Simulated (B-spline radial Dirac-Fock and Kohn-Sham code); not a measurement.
X-ray form factors of fermium in several charge states

Level of theory: Dirac-Fock orbitals of the configuration average with a finite nucleus; a B-spline atomic structure program.

Configurations: Fm²³⁺ [Xe] 4f14 5d9; Fm²⁴⁺ [Xe] 4f14 5d8; Fm²⁵⁺ [Xe] 4f14 5d7. The first column is f₀ of Fm²³⁺, the others are differences from it.

```csv
s (Å⁻¹),Fm²³⁺,Δ Fm²⁴⁺,Δ Fm²⁵⁺
0,77.000,-1.000,-2.000
0.1,76.152,-0.955,-1.911
0.2,73.716,-0.828,-1.661
0.3,69.990,-0.647,-1.303
0.4,65.395,-0.445,-0.903
0.5,60.382,-0.256,-0.525
0.7,50.611,+0.001,-0.006
0.9,42.559,+0.076,+0.151
1.1,36.453,+0.045,+0.093
1.4,29.687,-0.021,-0.041
```

Values without a named source are computed, but for edge energies of neutral atoms, which are taken from tables.
